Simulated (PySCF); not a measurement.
The PySCF input:
```python
from pyscf import gto, scf
from pyscf.geomopt import geometric_solver
from pyscf.hessian import thermo

mol = gto.M(
    atom='''
C     1.31107331   -0.14446495   -0.22062032
N     0.11673440   -0.32910204   -0.26665945
C    -1.07714417    0.24649273    0.28108434
H     1.96541987    0.56075054    0.27643571
H    -1.71218234    0.55703293   -0.54854454
H    -1.59784854   -0.52934420    0.84227664
H    -0.87610460    1.10310829    0.93366423
''',
    basis='6-31g',
    spin=1,
    verbose=3,
)

def method(m):
    mf = scf.UHF(m)
    return mf

conv, mol_eq = geometric_solver.kernel(method(mol), maxsteps=100, convergence_set='GAU_TIGHT')
print('optimisation converged:', conv)
print(mol_eq.tostring(format='xyz'))
mf = method(mol_eq)
mf.kernel()
hess = mf.Hessian().kernel()
freq = thermo.harmonic_analysis(mf.mol, hess)
print('frequencies / cm-1', freq['freq_wavenumber'].round(1))
th = thermo.thermo(mf, freq['freq_au'], 298.15, 101325)
thermo.dump_thermo(mf.mol, th)
```

Question: What is the computed total energy at the end of the optimisation (PySCF with HF/6-31G, optimisation and frequencies)?

Answer: -132.3624 Eh

Question: Give the <S^2> at the level HF/6-31G, optimisation and frequencies.

Answer: 0.985

Question: What is the computed dipole moment (HF/6-31G, optimisation and frequencies)?

Answer: 2.58 D

Question: What Mulliken (on the basis functions themselves) charges in atom order does HF/6-31G, optimisation and frequencies give?

Answer: C1 0.06, N2 -0.46, C3 -0.29, H4 0.16, H5 0.19, H6 0.19, H7 0.14

These values belong to the state on which the SCF converged, which isn't shown to be the lowest.

Question: Roughly what does it cost on one core?

Answer: roughly 22 core-seconds.
